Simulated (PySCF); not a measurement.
## Electron correlation in At⁺ (astatine, charge +1)

[Xe] 4f14 5d10 6s2 6p4, high-spin 3P determinant. Calculation: PySCF 2.14, in def2-QZVPPD with the def2 core potential (60 electrons); a scalar-relativistic core potential. Frozen: 5s2 5p6 5d10; 6 electrons correlated.

```json
{"level": "CCSD", "correlation energy (mhartree)": "-99.79"}
{"level": "(T)", "correlation energy (mhartree)": "-2.84"}
{"level": "CCSD(T)", "correlation energy (mhartree)": "-102.63"}
```

Diagnostics: T1 = 0.0064, D1 = 0.0168, largest double amplitude 0.026.

Spin-orbit coupling is strong in this species (close to jj coupling), so the high-spin LS determinant is a model state, not a physical level.

Cost of the coupled-cluster step: roughly 17 core-seconds, for 6 correlated electrons.

Spin-orbit coupling is strong in this species, so the high-spin LS determinant is a model state.
